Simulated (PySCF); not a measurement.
Isomers of C7H9F.

All values: CAM-B3LYP/def2-SVPD (PySCF) at GFN2-xTB geometries, gas phase, one conformer each. Core orbitals are frozen in the response; Δα² is half the sum of the squared differences of the principal polarisabilities.

Problem. Rank by HOMO–LUMO gap, lowest first.
A. `[CH2:1]=[CH:2][C@:3]([CH3:4])([F:5])[C:6]#[C:7][CH3:8]` with C1–C2–C3–C4 117°
B. `[CH3:1][CH2:2]/[C:3]([F:4])=[C:5]1\[CH:6]=[CH:7][CH2:8]1` with C1–C2–C3–F4 67°
C. `[CH2:1]=[CH:2][C@@H:3]1[CH:4]=[C:5]([CH3:6])[C@@H:7]1[F:8]` with C1–C2–C3–C4 -131°
D. `[CH3:1][CH2:2][C:3]#[C:4]/[CH:5]=[CH:6]/[CH2:7][F:8]` with C5–C6–C7–F8 0°

Solution. B (8.18 eV), D (8.34 eV), C (9.45 eV), A (9.95 eV).

All values together:

```json
{"SMILES": "C=C[C@@H]1C=C(C)[C@@H]1F", "μ (D)": "2.00", "HOMO (eV)": "-8.59", "LUMO (eV)": "0.85", "α (Å³)": "12.25", "Δα (Å³)": "6.33"}
{"SMILES": "C=C[C@](C)(F)C#CC", "μ (D)": "2.21", "HOMO (eV)": "-8.83", "LUMO (eV)": "1.12", "α (Å³)": "12.58", "Δα (Å³)": "5.93"}
{"SMILES": "CC/C(F)=C1\\C=CC1", "μ (D)": "1.62", "HOMO (eV)": "-7.62", "LUMO (eV)": "0.56", "α (Å³)": "12.63", "Δα (Å³)": "7.65"}
{"SMILES": "CCC#C/C=C/CF", "μ (D)": "2.15", "HOMO (eV)": "-7.89", "LUMO (eV)": "0.45", "α (Å³)": "13.45", "Δα (Å³)": "10.52"}
```

Conformers: `[CH2:1]=[CH:2][C@@H:3]1[CH:4]=[C:5]([CH3:6])[C@@H:7]1[F:8]` with C1–C2–C3–C4 -131°; `[CH2:1]=[CH:2][C@:3]([CH3:4])([F:5])[C:6]#[C:7][CH3:8]` with C1–C2–C3–C4 117°; `[CH3:1][CH2:2]/[C:3]([F:4])=[C:5]1\[CH:6]=[CH:7][CH2:8]1` with C1–C2–C3–F4 67°; `[CH3:1][CH2:2][C:3]#[C:4]/[CH:5]=[CH:6]/[CH2:7][F:8]` with C5–C6–C7–F8 0°.

Cost: 4 timed runs behind this (TDDFT CAM-B3LYP/def2-SVPD; inputs of 17 atoms) took 74 s to 1.8 min of wall time each, on one thread of various Arm Neoverse processors. The hosts were shared with other jobs, which can slow a run.
